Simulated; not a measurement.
Program: an electronic-structure code.

The input (input.yaml):

```yaml
crystal:
  periodic: [false, false, false]
  atoms:
    - { symbol: "N", position_ang: [-1.099311, 0.956977, -0.61145] }
    - { symbol: "N", position_ang: [-0.099148, 0.103676, -0.101511] }
    - { symbol: Si, position_ang: [-0.112959, -0.246959, 1.604094] }
    - { symbol: Si, position_ang: [0.958949, -0.436631, -1.377406] }
    - { symbol: H, position_ang: [-2.04233, 0.568656, -0.448139] }
    - { symbol: H, position_ang: [-1.051335, 1.892339, -0.176164] }
    - { symbol: H, position_ang: [1.029676, -1.16978, 1.930177] }
    - { symbol: H, position_ang: [-1.42747, -0.883674, 1.997079] }
    - { symbol: H, position_ang: [0.00283, 1.032381, 2.402317] }
    - { symbol: H, position_ang: [1.644667, 0.725396, -2.049719] }
    - { symbol: H, position_ang: [0.204364, -1.209853, -2.42921] }
    - { symbol: H, position_ang: [1.992068, -1.332528, -0.740078] }
basis:
  gaussian: { orbitals: def2-SVP }
hamiltonian:
  xc: lda
neb:
  order_check: false
  images: 7
  f_tol: 0.03
  max_iterations: 8
  initial_path: idpp
  max_displacement: 0.02
  optimiser: cg
  final_atoms:
    - { symbol: "N", position_ang: [-1.21412115, 0.97177383, -0.28205426] }
    - { symbol: "N", position_ang: [-0.13941565, 0.10600454, 0.00827486] }
    - { symbol: Si, position_ang: [-0.10085957, -0.27732899, 1.70851691] }
    - { symbol: Si, position_ang: [0.8865738, -0.39695656, -1.30560968] }
    - { symbol: H, position_ang: [-1.87140491, 0.54177862, -0.95224162] }
    - { symbol: H, position_ang: [-0.87930922, 1.86434181, -0.67868941] }
    - { symbol: H, position_ang: [1.07331138, -1.20023064, 1.92255671] }
    - { symbol: H, position_ang: [-1.36856461, -0.96615249, 2.14631772] }
    - { symbol: H, position_ang: [0.07404819, 0.96315232, 2.54724348] }
    - { symbol: H, position_ang: [1.50529084, 0.80955178, -1.97594536] }
    - { symbol: H, position_ang: [0.07322424, -1.10949303, -2.36328516] }
    - { symbol: H, position_ang: [1.96122765, -1.30644119, -0.77509418] }
```

Launched with:

```bash
$ dft run input.yaml --threads 2 --pin off --max-ram 3072MiB --backend cpu --events-out ev --progress --plain --runs-dir out
```

**Question.** What happens when this is run?

**Answer.** The input was rejected before any iteration.

```
Error: YAML parse error: error: line 27 column 14: unknown variant `cg`, expected one of quadratic_models, fire, lbfgs
  --> <input>:27:14
   |
25 |   initial_path: idpp
26 |   max_displacement: 0.02
27 |   optimiser: cg
   |              ^ unknown variant `cg`, expected one of quadratic_models, fire, lbfgs
28 |   final_atoms:
29 |     - { symbol: "N", position_ang: [-1.21412115, 0.97177383, -0.28205426] }
```

Time and hardware: the LDA/def2-SVP path search behind this (12 atoms in its input) lasted 0.02 s of wall time on 2 threads of Arm Neoverse V2. The host was shared, so the time is rough. The program was a development build.
